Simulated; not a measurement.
Minus the highest occupied eigenvalue as an estimate of the ionisation energy, Md60+ to Md79+. The LB94 potential has the -1/r tail that LDA and GGA lack but no energy functional. All-electron calculation, non-relativistic Kohn-Sham, LB94 model potential, spin-polarised, spherical densities, point nucleus; open shells are filled with parallel spins first (spin-orbit coupling, left out, can overturn this in heavy ions); relativity is left out, which matters for an element this heavy. Program: a radial shooting solver on a logarithmic mesh with Libxc functionals.

| species | configuration | HOMO | -e(HOMO) (eV) | <r> (bohr) | IE, NIST (eV) | kind |
|---|---|---|---|---|---|---|
| Md60+ | [Kr] 4d5 | 4d up | 3938.6 | 0.276 | 3926 | theory |
| Md61+ | [Kr] 4d4 | 4d up | 4022.1 | 0.275 | 4109 | theory |
| Md62+ | [Kr] 4d3 | 4d up | 4106.1 | 0.273 | 4194 | theory |
| Md63+ | [Kr] 4d2 | 4d up | 4190.6 | 0.272 | 4286 | theory |
| Md64+ | [Kr] 4d1 | 4d up | 4275.7 | 0.271 | 4371 | theory |
| Md65+ | [Kr] | 4p | 4598.7 | 0.284 | 4720 | theory |
| Md66+ | [Ar] 3d10 4s2 4p5 | 4p down | 4680.4 | 0.283 | 4800 | theory |
| Md67+ | [Ar] 3d10 4s2 4p4 | 4p down | 4762.7 | 0.281 | 4890 | theory |
| Md68+ | [Ar] 3d10 4s2 4p3 | 4p up | 4853.3 | 0.281 | 4970 | theory |
| Md69+ | [Ar] 3d10 4s2 4p2 | 4p up | 4936.4 | 0.280 | 5580 | theory |
| Md70+ | [Ar] 3d10 4s2 4p1 | 4p up | 5019.9 | 0.278 | 5680 | theory |
| Md71+ | [Ar] 3d10 4s2 | 4s | 5233.4 | 0.283 | 5930 | theory |
| Md72+ | [Ar] 3d10 4s1 | 4s up | 5318.4 | 0.282 | 6030 | theory |
| Md73+ | [Ar] 3d10 | 3d | 9427.6 | 0.122 | 9430 | theory |
| Md74+ | [Ar] 3d9 | 3d down | 9614.6 | 0.121 | 9620 | theory |
| Md75+ | [Ar] 3d8 | 3d down | 9802.6 | 0.121 | 9810 | theory |
| Md76+ | [Ar] 3d7 | 3d down | 9991.5 | 0.120 | 10020 | theory |
| Md77+ | [Ar] 3d6 | 3d down | 10180.9 | 0.120 | 10220 | theory |
| Md78+ | [Ar] 3d5 | 3d up | 10412.3 | 0.119 | 10410 | theory |
| Md79+ | [Ar] 3d4 | 3d up | 10607.0 | 0.118 | 10930 | theory |

Reference values: NIST Atomic Spectra Database (exp. = measured, semi-emp. = semi-empirical, theory = theoretical value adopted there). Relativity is left out here, which matters for elements this heavy. Open shells are spherical and high-spin; term and fine-structure splittings are not resolved. For the highly charged ions the gap to NIST does not measure LB94 alone. Relativity, which these runs lack, binds the s electron of Md72+ more strongly by about 420 eV (Dirac minus Schroedinger energy of a one-electron ion with the same level; inner penetration adds to it), while NIST minus -e(HOMO) is 711.56 eV. Steps in the NIST column where removal passes from j = l + 1/2 to j = l - 1/2 have no counterpart in these runs.

Run times: 20 timed runs behind this took 0.1 to 0.22 s of wall time each (median 0.13 s), on one thread (processor not recorded).
